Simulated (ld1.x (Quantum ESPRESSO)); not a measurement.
# Varying the TM potential for neptunium

Base potential:

ld1.x (Quantum ESPRESSO) 7.5 input, shortened:

```
&input
   title='Np', zed=93., rel=1, dft='PBE', iswitch=3,
   config='[Rn] 5f4 6d1 7s2 7p0'
 /
 &inputp
   pseudotype=2, tm=.true., lloc=0,
   nlcc=.true.
 /
4
6P  2  1   6.00   0.00  1.70  1.70  0.0
6D  3  2   1.00   0.00  3.00  3.00  0.0
5F  4  3   4.00   0.00  1.75  1.75  0.0
7S  1  0   2.00   0.00  2.80  2.80  0.0
 &test
   configts(1)='5f4 6p6 6d1 7s2 7p0'
 /
```

All-electron outer shells of the reference configuration (PBE, scalar-relativistic, ld1.x):

```json
{"shell": "5d", "level (eV)": "-104.66", "outermost node (bohr)": "0.42", "outermost maximum (bohr)": "0.78"}
{"shell": "6s", "level (eV)": "-49.96", "outermost node (bohr)": "0.76", "outermost maximum (bohr)": "1.32"}
{"shell": "6p", "level (eV)": "-23.99", "outermost node (bohr)": "0.87", "outermost maximum (bohr)": "1.58"}
{"shell": "7s", "level (eV)": "-4.30", "outermost node (bohr)": "1.71", "outermost maximum (bohr)": "3.42"}
{"shell": "5f", "level (eV)": "-4.27", "outermost node (bohr)": "0.43", "outermost maximum (bohr)": "1.02"}
{"shell": "6d", "level (eV)": "-2.26", "outermost node (bohr)": "1.05", "outermost maximum (bohr)": "2.35"}
{"shell": "7p", "level (eV)": "-1.14", "outermost node (bohr)": "2.17", "outermost maximum (bohr)": "4.92"}
```

Cutoffs, loose and tight: the cutoffs (Ry, on a coarse ladder) from which the occupation-weighted sum of valence levels, in a spherical-Bessel basis at the reference potential, stays within 10 and 1 mRy of its value at 400 Ry. They do not see the model core or the augmentation charge, which bear on the density cutoff. Test errors are all-electron minus pseudo excitation energies from the reference, over the configurations 5f4 6p6 6d1 7s1 7p0; 5f4 6p6 6d1 7s0 7p0; 5f4 6p6 6d0 7s0 7p0; 5f3 6p6 6d2 7s1 7p0; 5f4 6p6 6d2 7s1 7p0; 5f4 6p6 6d0 7s2 7p1; 5f4 6p6 6d1 7s0 7p1. A dash means not determined; rows that change the core or the reference have their own tests. The largest error is taken over the tests solved by every variant that gives reliable tests at all: 5f3 6p6 6d2 7s1 7p0; 5f4 6p6 6d1 7s0 7p0; 5f4 6p6 6d1 7s1 7p0; 5f4 6p6 6d2 7s1 7p0.

Cutoffs are not given where the Bessel-basis levels miss the radial ones by over 6 mRy, ghosts where they miss by over 20 mRy; a channel whose overlap is not positive is not tested.

The default core radius of the base comes out at 1.15 bohr.

| change | outcome | cutoff, loose | cutoff, tight | bound ghosts | largest test error (meV) |
| --- | --- | --- | --- | --- | --- |
| base | generated | 90 Ry | 100 Ry | none | -179 |
| local potential the p channel | generated | 90 Ry | 100 Ry | none | +179 |
| core correction a·sin(br)/r model core inside 1.74 bohr | generated | 90 Ry | 100 Ry | none | -123 |
| core [Xe] 4f14 5d10, valence charge 15; reference 5f4 6s2 6p6 6d1 7s1.75 7p0.25; waves now 6p (bound): rc 2.45 bohr; 6d (bound): rc 2.85 bohr; 5f (bound): rc 1.75 bohr; 6s (bound): rc 2.40 bohr; core correction Bessel-smoothed model core inside 1.15 bohr | failed: run_pseudo: Errors in PS-KS equation | – | – | – | – |
| functional LDA (PZ) | generated | 90 Ry | 100 Ry | none | -177 |
| wave 5f (bound): rc 1.75 bohr becomes 5f (bound): rc 1.52 bohr | generated | 110 Ry | 120 Ry | none | -212 |
| wave 6d (bound): rc 3.00 bohr becomes 6d (bound): rc 3.32 bohr | generated | 90 Ry | 100 Ry | none | -174 |
| fully relativistic | generated | – | – | none | -223 |
| all radii but the core radius scaled by about 1.10 (s 3.08, p 1.86, d 3.30, f 1.92 bohr) | generated | 80 Ry | 100 Ry | none | -174 |

Cost: 9 timed runs behind this (1 unconverged or failed) lasted 1.2 to 2.6 s of wall time each (median 1.9 s), on one thread (processor not recorded).
